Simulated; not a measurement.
`C=COCc1ccccc1` and `CNc1ccccc1` differ in one atom or group.

PBE0-D4/def2-TZVP geometries, multiplicity 1. Each molecule was computed in one conformer, which needn't be the lowest.

| property | `C=COCc1ccccc1` |
| --- | --- |
| HOMO–LUMO gap (PBE/def2-TZVPP) / eV | 3.87 |
| size of the dipole moment (PBE/def2-TZVPP) / D | 1.59 |
| HOMO–LUMO gap (ωB97M-V/def2-TZVPP) / eV | 10.28 |
| LUMO energy (B3LYP/def2-TZVPP) / eV | -0.68 |
| HOMO energy (B3LYP/def2-TZVPP) / eV | -6.29 |
| HOMO energy (ωB97M-V/def2-TZVPP) / eV | -8.77 |

Give the same properties after the change, and the shifts. (Estimate.)

Computed: 
| property | `CNc1ccccc1` | shift |
| --- | --- | --- |
| HOMO–LUMO gap (PBE/def2-TZVPP) / eV | 3.81 | -0.06 |
| size of the dipole moment (PBE/def2-TZVPP) / D | 1.98 | 0.39 |
| HOMO–LUMO gap (ωB97M-V/def2-TZVPP) / eV | 9.72 | -0.56 |
| LUMO energy (B3LYP/def2-TZVPP) / eV | -0.18 | 0.50 |
| HOMO energy (B3LYP/def2-TZVPP) / eV | -5.50 | 0.79 |
| HOMO energy (ωB97M-V/def2-TZVPP) / eV | -7.74 | 1.03 |

With PBE0 the HOMO rises by 0.82 eV and the LUMO rises by 0.51 eV, so the gap narrows by about 0.31 eV. PBE moves the HOMO by 0.61 eV and ωB97M-V by 1.03 eV. Dipoles are sizes alone; their direction can turn.

B3LYP here is the variant with VWN-RPA as its local correlation; programs differ in this.

Positive LUMOs are unbound, so they and the gaps depend on the basis.

Wall-clock times of runs on species here (17 to 20 atoms): PBE0-D4/def2-TZVPP single point (2 runs), 2.7 to 4.2 s each; PBE0-D4/def2-TZVP relaxation (2 runs), 18 to 21 s each. They ran on one NVIDIA H100 GPU, with 2 to 6 threads of AMD EPYC 7R13 (where recorded). Some hosts and some GPUs were shared with other jobs. The program was a development build.
